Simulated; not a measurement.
`BOC(=C)[SiH3]` + `[OH][Al]([Cl])[Cl]` → `[SiH3][O][Al]([Cl])[Cl]` + `BOC=C`  (ligand exchange at the Si–C bond)

Isolated molecules relaxed with PBE0-D4/def2-TZVP; ΔE leaves out vibrations. CCSD(T)/CBS is the MP2 limit (def2-TZVPP, def2-QZVPP) plus CCSD(T) − MP2 in def2-TZVPP, frozen cores. Functionals use def2-TZVPP. B3LYP here is the variant with VWN-RPA as its local correlation; programs differ in this. Each species was taken in one conformer, which may not be the lowest.

```json
{"level": "PBE-D4", "ΔE (kcal/mol)": "-23.4", "difference from CCSD(T)/CBS": "4.2"}
{"level": "r2SCAN-D4", "ΔE (kcal/mol)": "-27.0", "difference from CCSD(T)/CBS": "0.6"}
{"level": "PBE0-D4", "ΔE (kcal/mol)": "-25.6", "difference from CCSD(T)/CBS": "2.0"}
{"level": "B3LYP-D4", "ΔE (kcal/mol)": "-28.2", "difference from CCSD(T)/CBS": "-0.6"}
{"level": "ωB97X-V", "ΔE (kcal/mol)": "-27.6", "difference from CCSD(T)/CBS": "0.0"}
{"level": "ωB97M-V", "ΔE (kcal/mol)": "-27.2", "difference from CCSD(T)/CBS": "0.4"}
{"level": "B2PLYP", "ΔE (kcal/mol)": "-29.3", "difference from CCSD(T)/CBS": "-1.7"}
{"level": "PBE", "ΔE (kcal/mol)": "-24.3", "difference from CCSD(T)/CBS": "3.3"}
{"level": "r2SCAN", "ΔE (kcal/mol)": "-27.2", "difference from CCSD(T)/CBS": "0.4"}
{"level": "PBE0", "ΔE (kcal/mol)": "-26.3", "difference from CCSD(T)/CBS": "1.3"}
{"level": "B3LYP", "ΔE (kcal/mol)": "-29.6", "difference from CCSD(T)/CBS": "-2.0"}
{"level": "HF/def2-TZVPP", "ΔE (kcal/mol)": "-36.0", "difference from CCSD(T)/CBS": "-8.4"}
{"level": "MP2/def2-TZVPP", "ΔE (kcal/mol)": "-28.0", "difference from CCSD(T)/CBS": "-0.4"}
{"level": "SCS-MP2/def2-TZVPP", "ΔE (kcal/mol)": "-29.5", "difference from CCSD(T)/CBS": "-1.9"}
{"level": "CCSD/def2-TZVPP", "ΔE (kcal/mol)": "-29.2", "difference from CCSD(T)/CBS": "-1.6"}
{"level": "CCSD(T)/def2-TZVPP", "ΔE (kcal/mol)": "-27.8", "difference from CCSD(T)/CBS": "-0.2"}
{"level": "HF/def2-QZVPP", "ΔE (kcal/mol)": "-36.5", "difference from CCSD(T)/CBS": "-8.9"}
{"level": "MP2/def2-QZVPP", "ΔE (kcal/mol)": "-28.1", "difference from CCSD(T)/CBS": "-0.5"}
{"level": "SCS-MP2/def2-QZVPP", "ΔE (kcal/mol)": "-29.5", "difference from CCSD(T)/CBS": "-1.9"}
{"level": "HF/CBS(def2)", "ΔE (kcal/mol)": "-36.6", "difference from CCSD(T)/CBS": "-9.0"}
{"level": "MP2/CBS(def2)", "ΔE (kcal/mol)": "-27.8", "difference from CCSD(T)/CBS": "-0.2"}
{"level": "CCSD/CBS(def2)", "ΔE (kcal/mol)": "-29.0", "difference from CCSD(T)/CBS": "-1.4"}
{"level": "CCSD(T)/CBS", "ΔE (kcal/mol)": "-27.6", "difference from CCSD(T)/CBS": "0"}
```

Largest T1 diagnostic among the species: 0.014.

In def2-TZVPP, CCSD(T) changes the Hartree–Fock value by +8.2 kcal/mol (the triples alone add +1.4 kcal/mol) and MP2 changes it by +8.0 kcal/mol. From PBE to PBE0 (25 % exact exchange), in def2-TZVPP and without D4, ΔE moves by −2.0 kcal/mol. The D4 term adds +1.4 kcal/mol with B3LYP and +0.7 kcal/mol with PBE0; it sums over pairs of atoms, weighted by their polarisabilities, and B3LYP, whose exchange is more repulsive, gets the larger term.

CCSD(T)/CBS has its own doubt, a few kJ/mol and more with outer-core shells, so smaller differences from it don't rank the levels.

Wall-clock times of runs on species here (5 to 12 atoms): PBE-D4/def2-TZVPP single point (4 runs), 0.85 to 3.2 s each on 2 to 4 threads; B3LYP-D4/def2-TZVPP single point (4 runs), 1.1 to 8.5 s each on 2 to 4 threads; B97M-V/def2-TZVPP single point (3 runs), 2.2 to 10 s each on 2 to 4 threads; wB97M-V/def2-TZVPP single point (4 runs), 2.6 to 17 s each on 2 to 4 threads; PBE0-D4/def2-TZVP relaxation (4 runs), 6 to 23 s each on 2 to 4 threads, plus one NVIDIA H100 GPU for one of the runs; PBE0-D4/def2-TZVP vibrational analysis (3 runs), 33 to 37 s each on 2 to 4 threads, plus one NVIDIA H100 GPU for one of the runs. They ran on various AMD EPYC and Arm Neoverse processors (where recorded). Some hosts and some GPUs were shared with other jobs. The program was a development build.
